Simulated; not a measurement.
The numbers below are computed, except where a source is named.
Ionisation of neutral dubnium, [Rn] 5f14 6d3 7s2, to Db+, [Rn] 5f14 6d2 7s2, under several functionals. Dirac Kohn-Sham, spin-unpolarised, spherical densities, finite nucleus; open shells fill j = l - 1/2 first; a radial shooting solver on a logarithmic mesh with Libxc functionals.

functional,E(Db) (hartree),Exc (hartree),IE (eV),-e(HOMO) (eV),<r> HOMO (bohr),IE error (eV)
B86b exchange with PBE correlation,-39721.5301,-619.5059,7.071,3.228,2.466,+0.271
BLYP,-39720.8335,-618.7883,6.937,3.092,2.475,+0.137
AM05,-39701.3474,-599.1545,7.068,3.205,2.453,+0.268
revPBE,-39719.9982,-617.9605,6.986,3.154,2.469,+0.186
XLYP,-39722.5890,-620.5587,6.956,3.115,2.479,+0.156
"LDA (Slater exchange, Perdew-Wang correlation)",-39700.2225,-598.0178,7.317,3.432,2.449,+0.517

NIST Atomic Spectra Database: 6.8 eV (theoretical). Closest: BLYP. The Delta-SCF values span 0.38 eV, the total energies 22.37 hartree. The highest occupied level is 6d3/2. Spin polarisation and multiplet splitting are left out, so open shells lie too high by an amount that depends on their filling.

Beside tabulated values, note that spin-unpolarised runs miss the spin-polarisation part of the exchange energy of open shells.

Timing: 12 timed runs behind this needed 0.27 to 0.29 s of wall time each (median 0.29 s), on one thread (processor not recorded).
